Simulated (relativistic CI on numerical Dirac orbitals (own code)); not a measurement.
# Fm XXXI: q coefficients and field-shift factors

These numbers are calculated, not measured: Dirac-Coulomb-Breit CI, orbitals from a KLI potential per configuration, derivatives by finite differences, unscaled Slater integrals, QED left out (own radial code, finite nucleus).

Configurations in the expansion (outside the closed core [Kr] 4d10 4f14 5s2): 5p6 5d2, 5p6 5d 5f, 5p5 5d3, 5p6 5f2, 5p6 5d 6s, 5p6 5d 6p, 5p6 5f 6s. Double excitations out of closed p, d and f shells are left out; levels of such configurations are missing from the list, as are those of other unlisted configurations, and high levels can miss mixing partners.

With x = (α/α₀)² − 1 an excitation energy changes as ω = ω₀ + qx; K = 2q/ω₀ is the relative enhancement. Terms are leading LS components, so labels can repeat. The field-shift factor is F = δν/δ⟨r²⟩ for the transition from the lowest level.

Lowest level 5p6 5d2 3F_2.

| Level | ω₀ (cm⁻¹) | q (cm⁻¹) | K | F (GHz/fm²) |
| --- | --- | --- | --- | --- |
| 5p6 5d2 3P_0 | 46803 | 3980 | 0.17 | 2.21 |
| 5p6 5d2 3F_3 | 150488 | 159800 | 2.12 | 26.2 |
| 5p6 5d2 3P_2 | 172099 | 159100 | 1.85 | 27.5 |
| 5p6 5d2 3P_1 | 179591 | 160200 | 1.78 | 27.5 |
| 5p6 5d2 1G_4 | 181984 | 162000 | 1.78 | 27.8 |
| 5p6 5d2 3F_4 | 319544 | 318100 | 1.99 | 53.3 |
| 5p6 5d2 1D_2 | 334881 | 320100 | 1.91 | 55.2 |
| 5p6 5d2 1S_0 | 384016 | 316800 | 1.65 | 56 |
| 5p5 5d3 3D°_2 | 1003271 | 64530 | 0.129 | 74.2 |
| 5p5 5d3 5D°_1 | 1013861 | 72470 | 0.143 | 75 |
| 5p5 5d3 5D°_0 | 1022583 | 65490 | 0.128 | 74.9 |
| 5p5 5d3 3F°_3 | 1033811 | 63710 | 0.123 | 74.9 |
| 5p5 5d3 5F°_3 | 1129715 | 219000 | 0.388 | 99.9 |
| 5p5 5d3 5S°_2 | 1142770 | 222700 | 0.39 | 99.7 |
| 5p5 5d3 5G°_4 | 1146116 | 222300 | 0.388 | 101 |
| 5p5 5d3 3F°_2 | 1155864 | 224900 | 0.389 | 99.8 |
| 5p5 5d3 5D°_1 | 1160380 | 222300 | 0.383 | 97.4 |
| 5p5 5d3 3G°_5 | 1168103 | 223400 | 0.382 | 102 |
| 5p5 5d3 3G°_3 | 1168516 | 223100 | 0.382 | 101 |
| 5p5 5d3 3P°_0 | 1168672 | 217100 | 0.372 | 99.1 |
| 5p5 5d3 3F°_4 | 1169781 | 220900 | 0.378 | 101 |
| 5p5 5d3 3H°_6 | 1175141 | 218100 | 0.371 | 102 |
| 5p5 5d3 3G°_4 | 1190193 | 221700 | 0.373 | 102 |

At this charge energies of transitions that change n are usually good to better than 1 %, and those within a shell (Δn = 0) to a few per cent. Terms inside the open d or f shell come out 10 to 20 % too wide with unscaled integrals.
